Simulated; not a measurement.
Values are calculated unless marked as measured or tabulated.
Species: La. Configuration: [Xe] 5d1 6s2.

Code: a radial shooting solver on a logarithmic mesh with Libxc functionals. Model: Dirac Kohn-Sham, PBEsol, spin-unpolarised, spherical densities, finite nucleus; open shells fill j = l - 1/2 first; Fermi nuclear charge, rms radius 4.855 fm.

Energy parts (hartree):
part                       energy
total                  -8493.8519
kinetic                 9088.3459
electron-nucleus      -20667.6554
Hartree                 3286.0129
exchange-correlation    -200.5554

Orbitals (lengths in bohr, moments of r in powers of bohr):
orbital  occ.  eigenvalue (hartree)      <r^4>      <r^2>
1s1/2       2             -1422.108  1.921e-06  0.0008543
2s1/2       2             -226.3088  0.0003181    0.01357
2p1/2       2             -213.4704  0.0002007   0.009964
2p3/2       4             -198.2993  0.0002482    0.01123
3s1/2       2             -48.39602    0.01311    0.09295
3p1/2       2             -42.97882    0.01225    0.08776
3p3/2       4             -40.02257    0.01440    0.09541
3d3/2       4             -30.52081    0.01115    0.07850
3d5/2       6             -29.88808    0.01172    0.08068
4s1/2       2              -9.76477     0.3401     0.4833
4p1/2       2              -7.77149     0.4017     0.5179
4p3/2       4              -7.14091     0.4697     0.5601
4d3/2       4              -3.87146     0.7413     0.6743
4d5/2       6              -3.76203     0.7795     0.6914
5s1/2       2              -1.42742      10.91      2.723
5p1/2       2              -0.88558      18.48      3.468
5p3/2       4              -0.79276      22.29      3.801
5d3/2       1              -0.11704      223.9      10.61
5d5/2       0              -0.11015      246.7      11.12
6s1/2       2              -0.13560      742.4      21.93

The highest occupied level is 5d3/2 at -3.185 eV. For comparison, the ionisation energy in NIST's Atomic Spectra Database is 5.577 eV (measured). In exact Kohn-Sham theory the highest level is minus the ionisation energy, but local and semilocal functionals leave it too shallow, through self-interaction and a potential that decays too fast; potentials with the right tail come closer. The electron density at the nucleus is 3.512e+05 e/bohr^3.

Beside tabulated values, note that spin-unpolarised runs miss the spin-polarisation part of the exchange energy of open shells.

The calculation behind this took 0.13 s on one thread (processor not recorded).
